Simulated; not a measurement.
`N=C[SiH2]F`. Charge 0, multiplicity 1.

```xyz
8

N     1.048   -0.049    1.514
C     0.243   -0.637    0.728
Si   -0.506    0.151   -0.808
F     0.079    1.640   -0.863
H     1.235    0.908    1.204
H    -0.017   -1.673    0.983
H    -0.098   -0.564   -2.041
H    -1.984    0.225   -0.717
```

What are the harmonic wavenumbers in cm⁻¹ at PBE0-D4/def2-TZVP (finite differences of forces, unscaled)? (Best estimate.)

The program gave: 130, 162, 444, 460, 644, 705, 785, 856, 926, 958, 1182, 1225, 1417, 1679, 2239, 2245, 3040, 3425.

Is this a minimum?

Yes, all 18 modes are real.

Give the ideal-gas thermochemistry at 298.15 K and 1 bar (rigid rotor, harmonic oscillator; point group Cs, symmetry number 1).

Zero-point energy 134.7 kJ/mol; H(298) − E = 150.8 kJ/mol; entropy 303.5 J/(mol·K), of which translation 163.1, rotation 105.0, vibration 35.4; G(298) − E = 60.3 kJ/mol.

And at 400, 500, 600, 800 and 1000 K?


```csv
T (K),H − E (kJ/mol),S (J/mol/K),G − E (kJ/mol)
400,159.7,329.0,28.1
500,169.9,351.8,-6.0
600,181.3,372.5,-42.2
800,206.7,408.9,-120.4
1000,234.8,440.2,-205.4
```

Wall-clock times of runs on this molecule (8 atoms): PBE0-D4/def2-TZVP relaxation, 30 s; PBE0-D4/def2-TZVP vibrational analysis, 1.8 min. They ran on 2 threads of Arm Neoverse V1. The hosts were shared, so the times are rough. The program was a development build.
